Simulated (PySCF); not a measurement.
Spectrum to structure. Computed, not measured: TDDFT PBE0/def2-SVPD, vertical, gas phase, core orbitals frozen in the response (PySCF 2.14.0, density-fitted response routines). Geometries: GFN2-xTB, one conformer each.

```
state  E (eV)  λ (nm)       f
   S1    3.64   341.0  0.0009
   S2    4.86   254.9   0.061
   S3    5.28   235.0  0.0023
   S4    5.72   216.7  0.0001
   S5    6.20   200.1   0.138
   S6    6.30   196.7  0.0088
   S7    6.38   194.4   0.043
   S8    6.49   191.0   0.095
```

Triplets computed (Tamm–Dancoff): 3.13, 3.44, 4.95 eV.

Question: Which candidate is it?
A. `C=C(C=O)[SiH]([SiH3])[SiH3]`
B. `C[C@@H]1CC[P@H](=O)C1`
C. `[Si@H]1(OCC1)C(=O)N`

Answer: A. Its S1, at 3.64 eV, is the lowest among the candidates; the nearest of the others has S1 at 4.39 eV. S1 is HOMO→LUMO (95%). Löwdin shares by element: HOMO oxygen 48%, carbon 25% or more, hydrogen 8% or more (atoms not listed hold the other 18%); LUMO carbon 66%, oxygen 22%. At the same level the other candidates give, for their lowest levels:
- `NC(=O)[Si@H]1CCO1`: 4.39 eV (f 0.003); 5.93 eV (f 0.013); 6.04 eV (f 0.025); 6.44 eV (f 0.035); 6.68 eV (f 0.029); T1 3.76 eV; HOMO -7.13, LUMO -0.96 eV
- `C[C@@H]1CC[P@H](=O)C1`: 6.81 eV (f 0.010); 6.92 eV (f 0.003); 7.00 eV (f 0.005); 7.12 eV (f 0.014); 7.50 eV (f 0.038); T1 6.62 eV; HOMO -7.53, LUMO 0.36 eV

Shape of the structure used: `[CH2:1]=[C:2]([CH:3]=[O:4])[SiH:5]([SiH3:6])[SiH3:7]`: C1–C2–C3–O4 180°, C1–C2–Si5–Si6 115°.

Time and hardware: 3 timed runs behind this (TDDFT PBE0/def2-SVPD; inputs of 14 to 18 atoms) took 51 s to 2.2 min of wall time each, on one thread of Arm Neoverse V1 or Intel Xeon at 2.5 GHz. The hosts were shared with other jobs.
